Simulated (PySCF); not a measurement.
H4ClFGeN2, singlet, at a GFN2-xTB geometry; PySCF with HF/6-31G, IEF-PCM(chloroform).

The PySCF input:
```python
from pyscf import gto, scf, solvent

mol = gto.Mole()
mol.atom = '''
    N    -1.612727   -0.947604   -0.382047
    Ge   -0.033708   -0.227824    0.069582
    N     1.322658   -1.419832   -0.069256
    F    -0.156607    0.058476    1.796076
    Cl    0.270896    1.669087   -0.798514
    H    -1.594720   -1.858378   -0.812496
    H    -2.311836   -0.364423   -0.814460
    H     1.840205   -1.551649    0.789885
    H     1.979728   -1.263893   -0.820388
'''
mol.basis = '6-31g'
mol.charge = 0
mol.spin = 0
mol.verbose = 4
mol.build()

mf = scf.RHF(mol)
mf = mf.PCM()
mf.with_solvent.method = 'IEF-PCM'
mf.with_solvent.eps = 4.7113
mf.kernel()
mf.analyze()
```

Question: Predict the main parts of the log of this PySCF run.

Answer: 
```
PySCF version 2.14.0

[INPUT] verbose = 4
[INPUT] num. atoms = 9
[INPUT] num. electrons = 76
[INPUT] charge = 0
[INPUT] spin (= nelec alpha-beta = 2S) = 0
[INPUT] symmetry False subgroup None
[INPUT] Mole.unit = angstrom
[INPUT] Symbol           X                Y                Z      unit          X                Y                Z       unit  Magmom
[...]
nuclear repulsion = 515.55188818558
number of shells = 41
number of NR pGTOs = 218
number of NR cGTOs = 75
basis = 6-31g
ecp = {}

******** <class 'pyscf.solvent._attach_solvent.PCMRHF'> ********
method = PCMRHF
initial guess = minao
damping factor = 0
level_shift factor = 0
DIIS = <class 'pyscf.scf.diis.CDIIS'>
diis_start_cycle = 1
diis_space = 8
diis_damp = 0
SCF conv_tol = 1e-09
SCF conv_tol_grad = None
SCF max_cycles = 50
direct_scf = True
direct_scf_tol = 1e-13
******** <class 'pyscf.solvent.pcm.PCM'> (In testing) ********

WARN: PCM is an experimental feature. It is still in testing.
Features and APIs may be changed in the future.

lebedev_order = 29 (302 grids per sphere)
eps = 4.7113
frozen = False
Set gradient conv threshold to 3.16228e-05
Initial guess from minao.
PCM E_diel = -0.00043928830733213
Solvent Energy = -0.00043928830733213
init E= -2744.95308899656
[...]
PCM E_diel = -0.021846702686166
Solvent Energy = -0.021846702686166
cycle= 1 E= -2745.1505313669  delta_E= -0.197  |g|= 0.546  |ddm|= 2.89
[...]
PCM E_diel = -0.0167305519668662
Solvent Energy = -0.0167305519668662
cycle= 2 E= -2745.20592009591  delta_E= -0.0554  |g|= 0.322  |ddm|= 0.821
[...]
PCM E_diel = -0.0178630440414751
Solvent Energy = -0.0178630440414751
cycle= 3 E= -2745.22186728154  delta_E= -0.0159  |g|= 0.0393  |ddm|= 0.218
[...]
PCM E_diel = -0.0177552057033606
Solvent Energy = -0.0177552057033606
cycle= 4 E= -2745.22251832711  delta_E= -0.000651  |g|= 0.0104  |ddm|= 0.0715
[...]
PCM E_diel = -0.017751149029124
Solvent Energy = -0.017751149029124
cycle= 5 E= -2745.22257614537  delta_E= -5.78e-05  |g|= 0.00358  |ddm|= 0.0217
[...]
PCM E_diel = -0.0177586100338364
Solvent Energy = -0.0177586100338364
cycle= 6 E= -2745.22258494329  delta_E= -8.8e-06  |g|= 0.00138  |ddm|= 0.00921
[...]
PCM E_diel = -0.01775769702424
Solvent Energy = -0.01775769702424
cycle= 7 E= -2745.22258598086  delta_E= -1.04e-06  |g|= 0.000373  |ddm|= 0.00317
[...]
PCM E_diel = -0.0177552659244911
Solvent Energy = -0.0177552659244911
cycle= 8 E= -2745.22258608651  delta_E= -1.06e-07  |g|= 9.59e-05  |ddm|= 0.00119
[...]
PCM E_diel = -0.0177540987022389
Solvent Energy = -0.0177540987022389
cycle= 9 E= -2745.22258609355  delta_E= -7.04e-09  |g|= 2.74e-05  |ddm|= 0.000291
[...]
PCM E_diel = -0.0177538957977907
Solvent Energy = -0.0177538957977907
cycle= 10 E= -2745.22258609395  delta_E= -4.06e-10  |g|= 1.06e-05  |ddm|= 5.54e-05
[...]
PCM E_diel = -0.0177538712389135
Solvent Energy = -0.0177538712389135
Extra cycle  E= -2745.22258609402  delta_E= -6.73e-11  |g|= 5.43e-06  |ddm|= 2.06e-05
converged SCF energy = -2745.22258609402
**** SCF Summaries ****
Total Energy =                       -2745.222586094018425
Nuclear Repulsion Energy =             515.551888185579969
One-electron Energy =                -4846.725924490715443
Two-electron Energy =                 1585.969204082355645
Two-electron Coulomb Energy =         1715.968324327903929
DFT Exchange-Correlation Energy =     -129.999120245548283
HOMO-LUMO gap [eV] =                    14.962523671444236
**** MO energy ****
[...]
 ** Mulliken pop on meta-lowdin orthogonal AOs  **
 ** Mulliken pop  **
 ** Mulliken atomic charges  **
charge of    0N =     -0.73050
charge of    1Ge =      1.35263
charge of    2N =     -0.72751
charge of    3F =     -0.56960
charge of    4Cl =     -0.33302
charge of    5H =      0.25614
charge of    6H =      0.24931
charge of    7H =      0.25395
charge of    8H =      0.24860
Dipole moment(X, Y, Z, Debye):  1.20868, -2.10969, -3.61055
```
